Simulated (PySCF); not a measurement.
Se(OMe)2, C₂H₆O₂Se, SMILES CO[Se]OC (CAM-B3LYP/def2-SVP optimised geometry):

```
11

Se    -1.196    -1.514     0.000
O     -1.607     0.222     0.000
C     -1.640     0.913     1.232
H     -0.634     1.254     1.530
H     -2.278     1.798     1.093
H     -2.058     0.294     2.045
O      0.588    -1.514     0.000
C      1.267    -1.387     1.233
H      0.766    -1.943     2.043
H      2.278    -1.798     1.091
H      1.361    -0.330     1.535
```

Method: CAM-B3LYP/def2-TZVP (PySCF).

Question: What are the frontier orbital energies and the dipole moment?

Answer: HOMO-2 -9.99 eV, HOMO-1 -9.70 eV, HOMO -7.79 eV, LUMO 0.43 eV, LUMO+1 0.77 eV; dipole moment 2.61 D.

On the same geometry PBE/def2-TZVP (PySCF 2.14.0) gives HOMO-2 -7.08 eV, HOMO-1 -6.74 eV, HOMO -5.16 eV, LUMO -1.63 eV, LUMO+1 -1.37 eV; dipole moment 2.42 D.

Meta-Löwdin charges at CAM-B3LYP/def2-TZVP: Se1 0.64, O2 -0.53, C3 -0.11, H4 0.10, H5 0.12, H6 0.10, O7 -0.53, C8 -0.11, H9 0.10, H10 0.12, H11 0.10.
